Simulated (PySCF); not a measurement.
Lowest singlet excitation (eV) of eight silicon and germanium compounds: TDA-PBE beside TDA-CAM-B3LYP, computed with PySCF for isolated molecules in the bases named; differences from unrounded values. The eight are the first of their class met in an unordered collection, after screening for sound electronic states; none was chosen by its value. Each molecule has one DFT geometry for both levels.

```tsv
molecule	basis	TDA-CAM-B3LYP	TDA-PBE	difference
Si(H)2(Cl)(Et) (C2H7ClSi), SMILES Cl[SiH2]CC	def2-SVPD	7.46	6.57	-0.88
CH6ClFSi2, SMILES F[SiH2]C[SiH2]Cl	def2-SVPD	7.59	6.61	-0.98
C3H8OSi, SMILES OC1([SiH3])CC1	def2-SVPD	6.61	5.64	-0.98
C₃H₁₀OSi₂, SMILES C[Si](C)([SiH3])C=O	def2-SVPD	3.19	3.02	-0.17
H4O4Si, SMILES O[Si](O)(O)O	def2-SVPD	7.85	6.50	-1.35
C₃H₁₀FNSi, SMILES [SiH2](F)CN(C)C	def2-SVPD	6.01	4.49	-1.51
CH₆O₂Si₂, SMILES [SiH3][SiH2]OC=O	def2-SVPD	5.85	5.46	-0.39
CH8GeOSi, SMILES [SiH2]([O][GeH3])C	def2-SVPD	6.98	5.95	-1.04
```

TDA-PBE lies below TDA-CAM-B3LYP in 8 and above it in 0 of the eight; the mean signed difference is -0.91 and the largest -1.51 eV.
